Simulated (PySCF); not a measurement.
PySCF input file for Mg(NH2)(OSiH3) (H5MgNOSi), SMILES [NH2][Mg][O][SiH3], CAM-B3LYP/def2-TZVPD. Geometry optimised at B3LYP-D3(BJ)/def2-SVP. Other conformers were not sampled.

```python
import numpy as np
from pyscf import gto, scf, dft, lo
from pyscf.data import radii
from pyscf.prop.polarizability import rks as pol

mol = gto.M(
    atom='''
    Mg   -0.59162242    0.58611714    0.90021793
    N    -1.50005507    1.48836180    2.28337018
    H    -1.67532987    1.13676057    3.22212001
    H    -1.90757807    2.41946363    2.23266480
    O     0.27792120   -0.27653085   -0.42314957
    Si    1.06858548   -1.05946390   -1.62640268
    H     0.14089071   -1.93182846   -2.41555325
    H     2.15749030   -1.93565609   -1.08694692
    H     1.70081532   -0.09593644   -2.58365700
    ''',
    basis='def2-TZVPD',
    charge=0,
    spin=0,
    max_memory=1600,
    verbose=4,
)
mf = dft.RKS(mol, xc='cam-b3lyp').density_fit(auxbasis='def2-universal-jkfit')
mf.grids.level = 3
mf.conv_tol = 1e-10
mf.max_cycle = 100
mf.kernel()
mf.analyze()

# [left out here: the lines that compute and print the populations, bond orders and multipoles]
```

Program output:

```
[...]
MO #132 energy= 1.96703742286647   occ= 0
MO #133 energy= 2.00862514433545   occ= 0
MO #134 energy= 2.00904092203166   occ= 0
MO #135 energy= 2.02965693694962   occ= 0
MO #136 energy= 2.04554457682969   occ= 0
MO #137 energy= 2.05484382553709   occ= 0
MO #138 energy= 2.06507126914213   occ= 0
MO #139 energy= 2.09042860515425   occ= 0
MO #140 energy= 2.09567205225571   occ= 0
MO #141 energy= 2.10194808293961   occ= 0
MO #142 energy= 2.1485619017125    occ= 0
MO #143 energy= 2.2207265923061    occ= 0
MO #144 energy= 2.22447385769759   occ= 0
MO #145 energy= 2.26617901729619   occ= 0
MO #146 energy= 2.35823617918125   occ= 0
MO #147 energy= 2.46930244179917   occ= 0
MO #148 energy= 2.53305240330235   occ= 0
MO #149 energy= 2.55385133537171   occ= 0
MO #150 energy= 2.62218609106596   occ= 0
MO #151 energy= 2.62523250431883   occ= 0
MO #152 energy= 2.75715868181375   occ= 0
MO #153 energy= 2.77986580032464   occ= 0
MO #154 energy= 2.78649042396888   occ= 0
MO #155 energy= 2.91453236739637   occ= 0
MO #156 energy= 2.97235417736619   occ= 0
MO #157 energy= 2.97385783078194   occ= 0
MO #158 energy= 2.98983040976932   occ= 0
MO #159 energy= 3.05682440757324   occ= 0
MO #160 energy= 3.05822385750788   occ= 0
MO #161 energy= 3.21314238198248   occ= 0
MO #162 energy= 3.4041551846182    occ= 0
MO #163 energy= 3.42670913017158   occ= 0
MO #164 energy= 3.71181579325103   occ= 0
MO #165 energy= 4.06458303442869   occ= 0
MO #166 energy= 4.27507256207218   occ= 0
MO #167 energy= 4.34832156327221   occ= 0
MO #168 energy= 4.40424832587592   occ= 0
MO #169 energy= 4.45720271186813   occ= 0
MO #170 energy= 4.86105481388905   occ= 0
MO #171 energy= 4.87126820252131   occ= 0
MO #172 energy= 4.9268240822181    occ= 0
MO #173 energy= 5.01652665906219   occ= 0
MO #174 energy= 5.11699752726516   occ= 0
MO #175 energy= 5.23892329240828   occ= 0
MO #176 energy= 5.24618072980142   occ= 0
MO #177 energy= 5.28270801462276   occ= 0
MO #178 energy= 5.28283720994311   occ= 0
MO #179 energy= 5.39236577399976   occ= 0
MO #180 energy= 5.39439242828253   occ= 0
MO #181 energy= 5.45288517382191   occ= 0
MO #182 energy= 5.47546915282973   occ= 0
MO #183 energy= 5.54817168790179   occ= 0
MO #184 energy= 5.80679942056113   occ= 0
MO #185 energy= 6.38568694268855   occ= 0
MO #186 energy= 6.38668450360185   occ= 0
MO #187 energy= 6.52427363987453   occ= 0
MO #188 energy= 6.5272671614491    occ= 0
MO #189 energy= 6.52754815678217   occ= 0
MO #190 energy= 6.53049408792342   occ= 0
MO #191 energy= 6.6386838020211    occ= 0
MO #192 energy= 6.64301223863466   occ= 0
MO #193 energy= 6.7475434832863    occ= 0
MO #194 energy= 6.7497172903643    occ= 0
MO #195 energy= 6.76026091436503   occ= 0
MO #196 energy= 6.95197689380485   occ= 0
MO #197 energy= 7.25505341631971   occ= 0
MO #198 energy= 11.5344258191872   occ= 0
MO #199 energy= 31.9939529795973   occ= 0
MO #200 energy= 43.9353230070104   occ= 0
 ** Mulliken pop on meta-lowdin orthogonal AOs  **
 ** Mulliken pop  **
pop of  0 Mg 1s           1.99998
pop of  0 Mg 2s           1.99961
pop of  0 Mg 3s           0.35775
pop of  0 Mg 4s           0.00220
pop of  0 Mg 5s           0.00017
pop of  0 Mg 2px          1.99980
pop of  0 Mg 2py          1.99978
pop of  0 Mg 2pz          1.99983
pop of  0 Mg 3px          0.03043
pop of  0 Mg 3py          0.01317
pop of  0 Mg 3pz          0.01258
pop of  0 Mg 4px          0.00152
pop of  0 Mg 4py          0.00149
pop of  0 Mg 4pz          0.00260
pop of  0 Mg 5px          0.00098
pop of  0 Mg 5py          0.00101
pop of  0 Mg 5pz          0.00125
pop of  0 Mg 6px          0.00047
pop of  0 Mg 6py          0.00039
pop of  0 Mg 6pz          0.00077
pop of  0 Mg 3dxy         0.00032
pop of  0 Mg 3dyz         0.00061
pop of  0 Mg 3dz^2        0.00061
pop of  0 Mg 3dxz         0.00064
pop of  0 Mg 3dx2-y2      0.00049
pop of  0 Mg 4dxy         0.00252
pop of  0 Mg 4dyz         0.00556
pop of  0 Mg 4dz^2        0.00619
pop of  0 Mg 4dxz         0.00628
pop of  0 Mg 4dx2-y2      0.00767
pop of  0 Mg 5dxy         0.00021
pop of  0 Mg 5dyz         0.00033
pop of  0 Mg 5dz^2        0.00052
pop of  0 Mg 5dxz         0.00035
pop of  0 Mg 5dx2-y2      0.00036
pop of  1 N 1s            1.99992
pop of  1 N 2s            1.44111
pop of  1 N 3s            0.00490
pop of  1 N 4s            0.00101
pop of  1 N 5s            0.00138
pop of  1 N 6s            0.00054
pop of  1 N 2px           1.76345
pop of  1 N 2py           1.38723
pop of  1 N 2pz           1.43168
pop of  1 N 3px           0.03204
pop of  1 N 3py           0.00838
pop of  1 N 3pz           0.00832
pop of  1 N 4px           0.00310
pop of  1 N 4py           0.00074
pop of  1 N 4pz           0.00057
pop of  1 N 3dxy          0.00087
pop of  1 N 3dyz          0.00034
pop of  1 N 3dz^2         0.00070
pop of  1 N 3dxz          0.00052
pop of  1 N 3dx2-y2       0.00075
pop of  1 N 4dxy          0.00033
pop of  1 N 4dyz          0.00038
pop of  1 N 4dz^2         0.00091
pop of  1 N 4dxz          0.00040
pop of  1 N 4dx2-y2       0.00060
pop of  1 N 5dxy          0.00054
pop of  1 N 5dyz          0.00078
pop of  1 N 5dz^2         0.00124
pop of  1 N 5dxz          0.00075
pop of  1 N 5dx2-y2       0.00094
pop of  1 N 4f-3          0.00023
pop of  1 N 4f-2          0.00015
pop of  1 N 4f-1          0.00043
pop of  1 N 4f+0          0.00022
pop of  1 N 4f+1          0.00017
pop of  1 N 4f+2          0.00012
pop of  1 N 4f+3          0.00036
pop of  2 H 1s            0.77418
pop of  2 H 2s            0.00389
pop of  2 H 3s            0.00297
pop of  2 H 2px           0.00772
pop of  2 H 2py           0.00191
pop of  2 H 2pz           0.00212
pop of  2 H 3px           0.00729
pop of  2 H 3py           0.00172
pop of  2 H 3pz           0.00171
pop of  3 H 1s            0.77418
pop of  3 H 2s            0.00389
pop of  3 H 3s            0.00297
pop of  3 H 2px           0.00779
pop of  3 H 2py           0.00229
pop of  3 H 2pz           0.00167
pop of  3 H 3px           0.00735
pop of  3 H 3py           0.00202
pop of  3 H 3pz           0.00135
pop of  4 O 1s            1.99995
pop of  4 O 2s            1.71167
pop of  4 O 3s            0.00429
pop of  4 O 4s            0.00117
pop of  4 O 5s            0.00045
pop of  4 O 6s            0.00023
pop of  4 O 2px           1.81924
pop of  4 O 2py           1.81939
pop of  4 O 2pz           1.75475
pop of  4 O 3px           0.01264
pop of  4 O 3py           0.01225
pop of  4 O 3pz           0.00839
pop of  4 O 4px           0.00223
pop of  4 O 4py           0.00159
pop of  4 O 4pz           0.00273
pop of  4 O 5px           0.00220
pop of  4 O 5py           0.00182
pop of  4 O 5pz           0.00192
pop of  4 O 3dxy          0.00052
pop of  4 O 3dyz          0.00116
pop of  4 O 3dz^2         0.00035
pop of  4 O 3dxz          0.00119
pop of  4 O 3dx2-y2       0.00012
pop of  4 O 4dxy          0.00043
pop of  4 O 4dyz          0.00068
pop of  4 O 4dz^2         0.00085
pop of  4 O 4dxz          0.00072
pop of  4 O 4dx2-y2       0.00074
pop of  4 O 5dxy          0.00088
pop of  4 O 5dyz          0.00125
pop of  4 O 5dz^2         0.00184
pop of  4 O 5dxz          0.00130
pop of  4 O 5dx2-y2       0.00153
pop of  4 O 4f-3          0.00007
pop of  4 O 4f-2          0.00030
pop of  4 O 4f-1          0.00022
pop of  4 O 4f+0          0.00016
pop of  4 O 4f+1          0.00022
pop of  4 O 4f+2          0.00019
pop of  4 O 4f+3          0.00007
pop of  5 Si 1s           1.99999
pop of  5 Si 2s           1.99962
pop of  5 Si 3s           1.00291
pop of  5 Si 4s           0.00444
pop of  5 Si 5s           0.00069
pop of  5 Si 6s           0.00024
pop of  5 Si 2px          1.99984
pop of  5 Si 2py          1.99984
pop of  5 Si 2pz          1.99984
pop of  5 Si 3px          0.74313
pop of  5 Si 3py          0.74514
pop of  5 Si 3pz          0.63740
pop of  5 Si 4px          0.00727
pop of  5 Si 4py          0.00723
pop of  5 Si 4pz          0.00809
pop of  5 Si 5px          0.00117
pop of  5 Si 5py          0.00116
pop of  5 Si 5pz          0.00164
pop of  5 Si 6px          0.00011
pop of  5 Si 6py          0.00011
pop of  5 Si 6pz          0.00015
pop of  5 Si 3dxy         0.01192
pop of  5 Si 3dyz         0.01185
pop of  5 Si 3dz^2        0.01212
pop of  5 Si 3dxz         0.01059
pop of  5 Si 3dx2-y2      0.00701
pop of  5 Si 4dxy         0.00153
pop of  5 Si 4dyz         0.00165
pop of  5 Si 4dz^2        0.00028
pop of  5 Si 4dxz         0.00150
pop of  5 Si 4dx2-y2      0.00028
pop of  5 Si 5dxy         0.00174
pop of  5 Si 5dyz         0.00175
pop of  5 Si 5dz^2        0.00123
pop of  5 Si 5dxz         0.00152
pop of  5 Si 5dx2-y2      0.00055
pop of  5 Si 4f-3         0.00029
pop of  5 Si 4f-2         0.00158
pop of  5 Si 4f-1         0.00045
pop of  5 Si 4f+0         0.00012
pop of  5 Si 4f+1         0.00037
pop of  5 Si 4f+2         0.00018
pop of  5 Si 4f+3         0.00014
pop of  6 H 1s            1.13495
pop of  6 H 2s            0.00221
pop of  6 H 3s            0.00128
pop of  6 H 2px           0.00195
pop of  6 H 2py           0.00132
pop of  6 H 2pz           0.00117
pop of  6 H 3px           0.00065
pop of  6 H 3py           0.00115
pop of  6 H 3pz           0.00127
pop of  7 H 1s            1.13505
pop of  7 H 2s            0.00221
pop of  7 H 3s            0.00128
pop of  7 H 2px           0.00183
pop of  7 H 2py           0.00133
pop of  7 H 2pz           0.00127
pop of  7 H 3px           0.00131
pop of  7 H 3py           0.00116
pop of  7 H 3pz           0.00061
pop of  8 H 1s            1.13508
pop of  8 H 2s            0.00221
pop of  8 H 3s            0.00128
pop of  8 H 2px           0.00091
pop of  8 H 2py           0.00204
pop of  8 H 2pz           0.00149
pop of  8 H 3px           0.00101
pop of  8 H 3py           0.00066
pop of  8 H 3pz           0.00140
 [note: PySCF takes these on meta-Lowdin orbitals]
 ** Mulliken atomic charges  **
charge of    0Mg =      1.54153
charge of    1N =     -1.09611
charge of    2H =      0.19649
charge of    3H =      0.19648
charge of    4O =     -1.17169
charge of    5Si =      0.77135
charge of    6H =     -0.14595
charge of    7H =     -0.14604
charge of    8H =     -0.14606
Dipole moment(X, Y, Z, Debye): -0.94762,  0.93792,  1.44143
Mulliken charges [ 0.8314 -0.5004  0.1466  0.1465 -0.4066  0.0769 -0.0981 -0.0982 -0.0983] spin [0. 0. 0. 0. 0. 0. 0. 0. 0.]
lowdin charges [ 0.8848 -0.2531 -0.0627 -0.0627 -0.6509  0.3929 -0.0828 -0.0828 -0.0828] spin [0. 0. 0. 0. 0. 0. 0. 0. 0.]
meta_lowdin charges [ 1.5415 -1.0961  0.1965  0.1965 -1.1717  0.7714 -0.146  -0.146  -0.1461] spin [0. 0. 0. 0. 0. 0. 0. 0. 0.]
IAO charges [ 1.6464 -1.2751  0.2455  0.2455 -1.2231  0.9097 -0.1828 -0.183  -0.183 ] spin [0. 0. 0. 0. 0. 0. 0. 0. 0.]
bond order Mg1-N2: Mayer 1.051, Wiberg (Lowdin) 1.019
bond order Mg1-H3: Mayer 0.017, Wiberg (Lowdin) 0.125
bond order N2-H3: Mayer 1.075, Wiberg (Lowdin) 1.280
bond order Mg1-H4: Mayer 0.017, Wiberg (Lowdin) 0.125
bond order N2-H4: Mayer 1.075, Wiberg (Lowdin) 1.280
bond order H3-H4: Mayer 0.008, Wiberg (Lowdin) 0.165
bond order Mg1-O5: Mayer 0.720, Wiberg (Lowdin) 1.055
bond order Mg1-Si6: Mayer 0.031, Wiberg (Lowdin) 0.154
bond order O5-Si6: Mayer 1.149, Wiberg (Lowdin) 2.103
bond order O5-H7: Mayer -0.026, Wiberg (Lowdin) 0.180
bond order Si6-H7: Mayer 0.997, Wiberg (Lowdin) 0.884
bond order O5-H8: Mayer -0.027, Wiberg (Lowdin) 0.180
bond order Si6-H8: Mayer 0.997, Wiberg (Lowdin) 0.884
bond order H7-H8: Mayer 0.012, Wiberg (Lowdin) 0.116
bond order O5-H9: Mayer -0.027, Wiberg (Lowdin) 0.180
bond order Si6-H9: Mayer 0.997, Wiberg (Lowdin) 0.884
bond order H7-H9: Mayer 0.012, Wiberg (Lowdin) 0.116
bond order H8-H9: Mayer 0.012, Wiberg (Lowdin) 0.116
dipole / D [-0.9476  0.9379  1.4414] traceless quadrupole (Buckingham) / D A [[-1.1872  1.1307  3.3633]
 [ 1.1307  2.6165 -5.8045]
 [ 3.3633 -5.8045 -1.4293]]
ESP charges [ 1.4876 -1.7616  0.5031  0.502  -0.8735  0.4339 -0.0981 -0.097  -0.0964]
Isotropic polarizability 61.8185563574
Polarizability anisotropy 4.26486744914
 [note: this figure uses only the diagonal of the tensor and depends on the orientation; the off-diagonal elements are large here (xy -2.16, xz -4.59, yz 6.48 bohr^3), so the true, rotation-invariant anisotropy is much larger]
```

The calculation finished and met its thresholds.
